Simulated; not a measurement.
`C=[C](C)[AlH2]` + `c1cnoc1` → `Cc1ccon1` + `C=[CH][AlH2]`  (formal exchange of groups at a C–C bond)

Calculated with an electronic-structure code (gas phase, PBE0-D4/def2-TZVP geometries, no zero-point term in ΔE). CCSD(T)/CBS adds triple-zeta CCSD(T) − MP2 to the extrapolated MP2 energy (def2 sets, frozen cores). DFT in def2-TZVPP.

**Question.** Is it downhill or uphill in electronic energy at CCSD(T)/CBS, and by how much? (Estimate.)

**Answer.** Computed: Downhill: ΔE = -3.6 kcal/mol.

**Question.** What do these levels give: BLYP-D4, ωB97X-V, B2PLYP, CCSD(T)/def2-SVP, CCSD/def2-TZVPP, MP2/CBS(def2)? (An estimate is asked.)

**Answer.** The program gave: BLYP-D4 -3.2, ωB97X-V -3.8, B2PLYP -3.7, CCSD(T)/def2-SVP -4.0, CCSD/def2-TZVPP -3.9, MP2/CBS(def2) -3.2 kcal/mol.

Largest T1 diagnostic among the species: 0.016.

From BLYP to BHLYP (50 % exact exchange), in def2-TZVPP and without D4, ΔE moves by −0.8 kcal/mol. Leaving LDA and LC-ωPBE aside and taking each functional with its dispersion term where it has one, the values, not all of them listed here, spread over 1.2 kcal/mol, from BHLYP-D4 to PBE-D4. In def2-TZVPP, CCSD(T) changes the Hartree–Fock value by +1.6 kcal/mol (the triples alone add +0.3 kcal/mol) and MP2 changes it by +2.0 kcal/mol.

Wall times of runs on species here (8 to 11 atoms): CCSD(T)/def2-SVP single point (4 runs), 1.6 to 8 s each; PBE0-D4/def2-TZVP vibrational analysis (4 runs), 50 s to 2.7 min each. They ran on 2 to 4 threads of Arm Neoverse V1 or Arm Neoverse V2 (where recorded). Some hosts were shared with other jobs. The program was a development build.
